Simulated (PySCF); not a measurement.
Compound: C7H8O2S.
SMILES with atom numbers: `[CH3:1][S:2](=[O:3])(=[O:4])[c:5]1[cH:6][cH:7][cH:8][cH:9][cH:10]1`

Geometry (PBE0-D3(BJ)/def2-SVP, Å), atoms numbered from 1 in this order:
```xyz
18
C7H8O2S angstrom
C      2.3700    0.6271    0.7479
S      1.4963   -0.8987    0.4375
O      2.1521   -1.5482   -0.6941
O      1.3405   -1.5827    1.7191
C     -0.1198   -0.3665   -0.0971
C     -0.3244   -0.0641   -1.4420
C     -1.5906    0.3469   -1.8505
C     -2.6294    0.4379   -0.9227
C     -2.4113    0.1134    0.4165
C     -1.1482   -0.2953    0.8390
H      1.8588    1.1825    1.5438
H      3.3748    0.3219    1.0714
H      2.4250    1.2090   -0.1804
H      0.4982   -0.1756   -2.1519
H     -1.7719    0.5860   -2.9008
H     -3.6222    0.7562   -1.2494
H     -3.2321    0.1706    1.1349
H     -0.9477   -0.5769    1.8749
```

NICS is the negative of the GIAO shielding at a point without a nucleus: at the ring centre (0) and 1 Å above and below it (1); zz is the component along the ring normal. Level: GIAO KT2/pcSseg-1 (PySCF, non-relativistic, gas phase) on the PBE0-D3(BJ)/def2-SVP geometry, one conformer.

Ring bond lengths (Å): C5–C6 1.394, C6–C7 1.393, C7–C8 1.396, C8–C9 1.395, C9–C10 1.393, C10–C5 1.392.

Task: What do the NICS probes read (ppm)?

Result: 
```tsv
ring	type	NICS(0)	NICS(1), two faces	NICS(1)zz, two faces	rms pucker (Å)	centre to ring atoms, mean (Å)
C5–C6–C7–C8–C9–C10	6-membered carbocycle; formal bonds all aromatic	-9.3	-11.5 / -11.3	-28.2 / -27.4	0.00	1.39
```

Task: What do they say, and how far can they be read as aromaticity?

Result: 
- C5–C6–C7–C8–C9–C10: mean NICS(1)zz -27.8 ppm, shielded. For a flat ring without four-coordinate atoms the NICS criterion counts such a value as aromatic.

Task: What does the geometric index give? HOMA = 1 − mean of α(R − Ropt)² over the ring bonds, with Krygowski's 1993 parameters (CC: Ropt 1.388 Å, α 257.7 Å⁻²).

Result: 
- C5–C6–C7–C8–C9–C10: HOMA 0.99 = 1 − EN − GEO, with mean bond length 1.394 Å, EN = α(Ropt − mean)² = 0.009 and GEO = α × variance = 0.000. The geometric and the magnetic index point the same way.

Task: What is the mean of the two in-plane components of NICS at the first NICS(1) probe listed for ring C5–C6–C7–C8–C9–C10, 1 Å off the ring?

Result: The isotropic value is a third of the trace: (3 × -11.5 − (-28.2))/2 = -3.2 ppm.

Task: What are the shieldings of the ring atoms and their hydrogens in the same run (means over atoms taken as equivalent)?

Result: 
```
   atoms                  environment  σ isotropic (ppm)  principal values of the symmetric part, first atom (ppm)
      C5  substituted aromatic carbon               44.1                                        -26.1, 28.0, 130.2
 C6 (×2)           aromatic CH carbon               61.1                                        -31.0, 40.0, 174.4
 C7 (×2)           aromatic CH carbon               59.3                                        -39.8, 45.8, 171.5
      C8           aromatic CH carbon               56.2                                        -46.3, 41.9, 172.9
H14 (×2)            aromatic hydrogen              23.42                                          19.3, 22.8, 28.3
H15 (×2)            aromatic hydrogen              23.85                                          20.3, 24.8, 26.5
     H16            aromatic hydrogen              23.84                                          20.6, 24.7, 26.2
```

Task: How do the values depend on the level or the medium?

Result: 
```json
{"level": "KT2/pcSseg-1, gas", "NICS(0), C5–C6–C7–C8–C9–C10": "-9.3", "mean NICS(1)zz, C5–C6–C7–C8–C9–C10": "-27.8"}
{"level": "PBE0/pcSseg-1, gas", "NICS(0), C5–C6–C7–C8–C9–C10": "-9.4", "mean NICS(1)zz, C5–C6–C7–C8–C9–C10": "-28.9"}
```

The geometry is the same throughout.

Wall times with 18 atoms in the input: PBE0/pcSseg-1 NMR shielding, 37 s; KT2/pcSseg-1 NMR shielding, 54 s. They ran on one thread (processor not recorded). This isn't a like-for-like benchmark.
